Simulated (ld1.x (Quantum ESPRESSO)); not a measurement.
Which change was made? (At, TM)

* Element: astatine (At)
* Generator: ld1.x (Quantum ESPRESSO) 7.5
* Type: norm-conserving Troullier–Martins (Kleinman–Bylander form)
* Functional: PBE
* Relativity: scalar-relativistic
* Frozen core: [Xe] 4f14 5d10
* Valence charge: 7
* Reference configuration: 6s2 6p5
* Partial waves: 6p (bound): rc 2.30 bohr; 6d channel at 0.15 Ry: rc 2.30 bohr; 6s (bound): rc 1.60 bohr
* Local potential: the s channel
* Core correction: a·sin(br)/r model core, default radius (core density twice the valence density)

Cutoffs, loose and tight: the cutoffs (Ry, on a coarse ladder) from which the occupation-weighted sum of valence levels, in a spherical-Bessel basis at the reference potential, stays within 10 and 1 mRy of its value at 400 Ry. They do not see the model core or the augmentation charge, which bear on the density cutoff. Test errors are all-electron minus pseudo excitation energies from the reference, over the configurations 6s2 6p4; 6s2 6p3; 6s2 6p2; 6s2 6p4.5; 6s2 6p1; 6s1 6p6; 6s2 6p5.3; variants that change the core or the reference have their own tests.

The base gives: outcome: generated; cutoff, loose: 35 Ry; cutoff, tight: 70 Ry; bound ghosts: d; largest test error (meV): -296.

**Question.** After one change the result is: outcome: generated; cutoff, loose: 30 Ry; cutoff, tight: 55 Ry; bound ghosts: none; largest test error (meV): -349. Which change was it?
A. local potential the d channel
B. core [Xe] 4f14, valence charge 17; reference 5d10 6s1.5 6p5.5; waves now 6p (bound): rc 2.25 bohr; 5d (bound): rc 1.30 bohr; 5f channel at 0.05 Ry: rc 1.75 bohr; 6s (bound): rc 1.80 bohr; core correction a·sin(br)/r model core inside 0.80 bohr
C. all radii but the core radius scaled by about 1.15 (s 1.84, p 2.64, d 2.64 bohr)
D. wave 6s (bound): rc 1.60 bohr becomes 6s (bound): rc 2.14 bohr

**Answer.** C. The others give: wave 6s (bound): rc 1.60 bohr becomes 6s (bound): rc 2.14 bohr → outcome: generated; cutoff, loose: 30 Ry; cutoff, tight: 50 Ry; bound ghosts: d; largest test error (meV): -284 | local potential the d channel → outcome: generated; cutoff, loose: 35 Ry; cutoff, tight: 70 Ry; bound ghosts: s, p; largest test error (meV): -456 | core [Xe] 4f14, valence charge 17; reference 5d10 6s1.5 6p5.5; waves now 6p (bound): rc 2.25 bohr; 5d (bound): rc 1.30 bohr; 5f channel at 0.05 Ry: rc 1.75 bohr; 6s (bound): rc 1.80 bohr; core correction a·sin(br)/r model core inside 0.80 bohr → outcome: generated; cutoff, loose: 90 Ry; cutoff, tight: 110 Ry; bound ghosts: none; largest test error (meV): -294.

Timing: 5 timed runs behind this took 1.6 to 2.8 s of wall time each (median 1.7 s), on one thread (processor not recorded).
